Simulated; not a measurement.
Charge is removed step by step from the 5f5/2 level of the uranium ion U2+, starting from [Rn] 5f(5/2: 4, 7/2: 0). All-electron calculation, Dirac Kohn-Sham, LDA (Slater exchange, Perdew-Wang correlation), spin-unpolarised, spherical densities, finite nucleus; Fermi nuclear charge, rms radius 5.8571 fm. Program: a radial shooting solver on a logarithmic mesh with Libxc functionals. At the starting occupation the eigenvalue is -13.675 eV. Estimate the energy to remove one whole electron from this level, the eigenvalue at the end, and how far E(n) bends from a straight line.

Answer. Delta-SCF 19.718 eV; final eigenvalue -26.095 eV; the deviation from the straight line is -1.555 eV at 0.5 electron removed, the largest on the grid computed. Slater's transition state (half an electron removed) gives 19.634 eV. Integrating minus the eigenvalue over the occupation (Janak's theorem) gives 19.718 eV. The mean slope of the eigenvalue, de/dn, is 12.4 eV per electron. Ionisation energy of U2+ in the NIST Atomic Spectra Database: 19.8 eV (measured).

Beside tabulated values, note that spin-unpolarised runs miss the spin-polarisation part of the exchange energy of open shells.

Time and hardware: 9 timed runs behind this needed 0.17 to 0.19 s of wall time each (median 0.18 s), on one thread (processor not recorded).
